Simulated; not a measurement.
Program: an electronic-structure code.

Input file:

```yaml
accuracy: low
crystal:
  lattice:
    - [7.293633, 0.0, 0.0]
    - [0.0, 7.293633, 0.0]
    - [0.0, 0.0, 7.293633]
  atoms:
    - { symbol: C, position: [0.51820879, 0.31590183, 0.79182847] }
    - { symbol: C, position: [0.33891766, 0.34212008, 0.68442339] }
    - { symbol: O, position: [0.27357162, 0.16115858, 0.63275011] }
    - { symbol: H, position: [0.18500801, 0.1711502, 0.53429749] }
    - { symbol: H, position: [0.23533277, 0.40687831, 0.76651917] }
    - { symbol: H, position: [0.37061312, 0.43639573, 0.56628455] }
    - { symbol: H, position: [0.61102227, 0.43847279, 0.80405191] }
    - { symbol: H, position: [0.4856744, 0.26622414, 0.9380216] }
    - { symbol: H, position: [0.60006653, 0.20318876, 0.73841433] }
    - { symbol: C, position: [0.12021456, 0.70380011, 0.00071148] }
    - { symbol: C, position: [0.24030999, 0.72780239, 0.17467454] }
    - { symbol: O, position: [0.35641372, 0.88045606, 0.15120774] }
    - { symbol: H, position: [0.40672372, 0.90657842, 0.26731435] }
    - { symbol: H, position: [0.13997493, 0.7235287, 0.28831045] }
    - { symbol: H, position: [0.33347162, 0.59844973, 0.20176508] }
    - { symbol: H, position: [0.04197552, 0.59009824, -0.0258344] }
    - { symbol: H, position: [0.04640369, 0.827342, -0.0235623] }
    - { symbol: H, position: [0.2158167, 0.68554436, -0.11886304] }
    - { symbol: C, position: [0.725257, 0.73335487, 0.6335463] }
    - { symbol: C, position: [0.70005151, 0.90294569, 0.5204191] }
    - { symbol: O, position: [0.51523636, 0.9448886, 0.46801232] }
    - { symbol: H, position: [0.4204332, 1.00445438, 0.55346862] }
    - { symbol: H, position: [0.76883742, 1.02343096, 0.59002649] }
    - { symbol: H, position: [0.78368774, 0.89628824, 0.38572647] }
    - { symbol: H, position: [0.86671382, 0.71009119, 0.67928974] }
    - { symbol: H, position: [0.63224588, 0.7351931, 0.75336298] }
    - { symbol: H, position: [0.69264914, 0.60317823, 0.55727936] }
    - { symbol: C, position: [0.99766836, 0.29819984, 0.2413123] }
    - { symbol: C, position: [0.8064642, 0.24063949, 0.19642199] }
    - { symbol: O, position: [0.81274767, 0.11247326, 0.03661925] }
    - { symbol: H, position: [0.69105896, 0.07266296, 0.02068147] }
    - { symbol: H, position: [0.73392942, 0.179415, 0.31302014] }
    - { symbol: H, position: [0.72910829, 0.36350877, 0.13939738] }
    - { symbol: H, position: [1.02445053, 0.40279076, 0.34457812] }
    - { symbol: H, position: [1.07630919, 0.17535983, 0.28491995] }
    - { symbol: H, position: [1.07099946, 0.3180017, 0.12362001] }
basis:
  ecutwfc: 420.0
kpoints:
  mp_grid: { grid: [1, 1, 1] }
hamiltonian:
  xc: pbe
  dispersion: d3bj
scf:
  occupations: { method: fermi_dirac, width: 0.02 }
  lower_state_search: "off"
  max_iter: 78
md:
  timestep: 0.5
  n_steps: 25
  ensemble: nvt_langevin
  temperature: 400.0
  initial_velocities: maxwell_boltzmann
  seed: 997738
  friction: 0.05
  dt: 0.5
```

Command:

```bash
$ dft run input.yaml --threads 1 --pin off --max-ram 3072MiB --backend cpu --events-out ev --progress --plain --runs-dir out
```

Problem. What does the program answer?

Solution. The input was rejected before any iteration.

```
Error: YAML parse error: error: line 63 column 3: unknown field `dt`, expected one of timestep, n_steps, ensemble, temperature, temperature_schedule, friction, pressure, stress_2d, fix_cell, beads, quantum_up_to, nose_hoover, initial_velocities, initial_site_velocities, seed, constraints, density_extrapolation, masses
  --> <input>:63:3
   |
61 |   seed: 997738
62 |   friction: 0.05
63 |   dt: 0.5
   |   ^ unknown field `dt`, expected one of timestep, n_steps, ensemble, temperature, temperature_schedule, friction, pressure, stress_2d, fix_cell, beads, quantum_up_to, nose_hoover, initial_velocities, initial_site_velocities, seed, constraints, density_extrapolation, masses
64 | checkpoint: { write: ck, compress: false, write_wavefunctions: fals…
```

The PBE-D3(BJ) dynamics run behind this (36 atoms in its input) lasted 0.03 s of wall time on one thread of Intel Xeon Platinum 8259CL (Skylake/Cascade Lake). The host was shared, so the time is rough. The program was a development build.
